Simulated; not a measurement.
System: C3H4N2, charge 0, singlet. C3H4N2 (SMILES c1cn[nH]c1).
B3LYP-D3(BJ)/def2-TZVP minimum from the program:
```xyz
9

C      0.0606     1.1839     0.1566
C      1.1223     0.2849    -0.0753
N      0.6900    -0.9637    -0.2029
N     -0.6429    -0.8722    -0.0544
C     -1.0676     0.3947     0.1632
H      0.1097     2.2492     0.2981
H      2.1765     0.4956    -0.1538
H     -1.1989    -1.7069    -0.1124
H     -2.1086     0.6317     0.3019
```

Total energies in cc-pVDZ, 26 correlated electrons, 5 frozen orbitals. Open shells are spin-unrestricted; no spin-orbit coupling. Cores are frozen in correlated methods. No relativity.

```
method    program  energy (Eh)  minus CCSDT(Q) (mEh)
--------  -------  -----------  --------------------
HF        unnamed   -224.81449                781.94
MP2       unnamed   -225.54029                 56.14
CCSD      unnamed   -225.56253                 33.90
CCSD(T)   unnamed   -225.59352                  2.90
CCSDT(Q)  unnamed   -225.59643                  0.00
```

Rough core times of the program's runs on a shared machine: CCSD(T) under 20 s, CCSDT(Q) 20 min.
